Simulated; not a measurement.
Reactions of C$_{2}$H$_{5}$InS, SMILES `SC=[CH][InH2]`.

Computed with an electronic-structure code on PBE0-D4/def2-TZVP structures; ΔE is electronic, products minus reactants. CCSD(T)/CBS adds triple-zeta CCSD(T) − MP2 to the extrapolated MP2 energy (def2 sets, frozen cores). This one scheme is used for every species, atoms too. For atomizations the MP2-based limit and the directly extrapolated one differ by several kJ/mol either way, and by 10 to 25 for some Ge, Se and Sn compounds, so smaller differences from it don't rank the levels. Double bonds are as drawn, so ΔE can hold a change between cis and trans. Functionals use def2-TZVPP. No spin–orbit coupling; open shells (•) take unrestricted orbitals. Spin–orbit coupling would lower the free atoms: a little for C, S; strongly for In. def2 core potentials past Kr. Bonds to Ge, In are less sure, by a few kJ/mol each and by 10 to 20 or more in all where they break to atoms, as the def2 sets lack core-valence functions. Scalar relativity is left out up to krypton. One conformer a species, not always the lowest. Close contacts that the SMILES don't draw, and that count in the energies: In···F 2.49 Å in `CC(F)[SiH2][CH2][InH2]`.

```tsv
reaction	revPBE-D4 (kJ/mol)	PBE-D4 (kJ/mol)	CCSD(T)/CBS(def2) (kJ/mol)
`S/C=[CH]\[InH2]` + `C[SiH3]` → `[CH3][InH2]` + `[SiH3]/C=C\S`	8	9	13
`S/C=[CH]\[InH2]` + GeH₄ → `S/C=[CH]\[GeH3]` + `[InH3]`	6	9	11
`S/C=[CH]\[InH2]` + `C[SiH2]C(C)F` → `CC(F)[SiH2][CH2][InH2]` + `C=CS`	-22	-23	-36
`S/C=[CH]\[InH2]` + NH₃ → `[NH2][InH2]` + `C=CS`	-23	-24	-27
`S/C=[CH]\[InH2]` + CH₃NH₂ → `C[NH][InH2]` + `C=CS`	-27	-27	-30
`S/C=[CH]\[InH2]` + `CNC` → `C[N](C)[InH2]` + `C=CS`	-28	-28	-32
`S/C=[CH]\[InH2]` + NH₃ → `N/C=[CH]\[InH2]` + H₂S	-5	-7	-1
`S/C=[CH]\[InH2]` + HCl → `[Cl][InH2]` + `C=CS`	-133	-134	-137
`S/C=[CH]\[InH2]` → 2 C• + 5 H• + In• + S•	2845	2917	2862
`S/C=[CH]\[InH2]` + H₂ → `C=CS` + `[InH3]`	-19	-21	-18
```

Largest T1 diagnostic: 0.017, for `C[N](C)[InH2]`.

Wall times of runs on species here (2 to 16 atoms): revPBE-D4/def2-TZVPP single point (21 runs), 0.1 to 3.1 s each on 2 to 4 threads, plus one NVIDIA H100 GPU for one of the runs; PBE0-D4/def2-TZVP vibrational analysis (21 runs), 0.15 s to 3.3 min each on 2 to 4 threads, plus one NVIDIA H100 GPU for one of the runs. They ran on various AMD EPYC, Arm Neoverse and Intel Xeon processors (where recorded). Some hosts and some GPUs were shared, and the program was a development build.
